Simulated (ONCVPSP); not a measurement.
# Pseudopotential generation for Pu (Z = 94): ONCV, LDA (Perdew-Wang 92), fully relativistic.

| Item | Value |
| --- | --- |
| Element | Pu (Z = 94) |
| Generator | ONCVPSP 4.0.1 |
| Type | optimised norm-conserving Vanderbilt (ONCV) |
| Functional | LDA (Perdew-Wang 92) |
| Relativity | fully relativistic |
| Frozen core | [Xe] 4f14 |
| Valence charge | 26 |
| Reference configuration | 5d10 5f6 6s2 6p6 7s2 |
| Partial waves | 6s+7s: rc 2.65 bohr, ncon 3, nbas 6, qcut 4.4 1/bohr, 2 projectors; 6p: rc 1.90 bohr, ncon 3, nbas 7, qcut 5.2 1/bohr, 3 projectors, debl 3.3 Ha; 5d: rc 1.40 bohr, ncon 4, nbas 8, qcut 11.9 1/bohr, 2 projectors, debl 3.2 Ha; 5f: rc 1.60 bohr, ncon 4, nbas 9, qcut 9.2 1/bohr, 2 projectors, debl 1.9 Ha |
| Local potential | polynomial inside 0.90 bohr (lpopt 5, dvloc0 0 Ha) |
| Core correction | Teter function, fcfact 4.75, rcfact 1.35 |

Open shells are filled in proportion to 2j + 1.

In the d channel the program set the typed energies aside and used -3.739, 0.250 Ha (j = l + 1/2; the other j can differ).

(1) Estimate the cutoffs (Ha) at which the residual kinetic energy of the hardest occupied pseudo-wave falls to 1 and 0.1 mHa per electron.

(2) Does the potential have ghost states?

(3) Which valence shell sets the plane-wave cutoff?

## Answers

(1) 50 Ha and 57 Ha.

(2) Ghosts flagged at negative energy: s at -419.9 eV, p3/2 at -101.2 eV, p1/2 at -15.3 eV; GHOST(+) flags only above 600 eV. A true bound ghost makes a file unfit for plane-wave use.

(3) 5d: 50 Ha for 1 mHa per electron, against 38 Ha for 5f.

Its largest configuration-test error is +2.6 meV (5d10 5f6 6s2 6p6 7s1). 3 of 4 tests not solved or not reliable.

Run time: the ONCVPSP run behind this needed 10 s on one thread (processor not recorded).
